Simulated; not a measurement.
Coherent X-ray form factor from a spherical all-electron density. Method: non-relativistic Kohn-Sham, LB94 model potential, spin-polarised, spherical densities, point nucleus; computed with a radial shooting solver on a logarithmic mesh with Libxc functionals.

sin(theta)/lambda (1/angstrom),f0 (electrons)
0.05,88.312
0.1,86.342
0.15,83.339
0.2,79.643
0.25,75.603
0.3,71.507
0.4,63.854
0.5,57.305
0.6,51.767
0.8,42.974
1,36.467
1.25,30.276
1.5,25.200
2,17.808

The species is in the configuration that NIST lists as its ground one. Which atom or ion scatters so?

Answer. The curium ion Cm7+, [Hg] 5f5 6p4. Extrapolating in s^2 from the first two rows gives f0(0) = 89.0, near the electron count 89; among species with that count, the fall with angle is slower the higher Z, and the table is that of Z = 96; from so few rows the species is fixed only to a neighbour or two.

The run behind this took 0.34 s on one thread (processor not recorded).
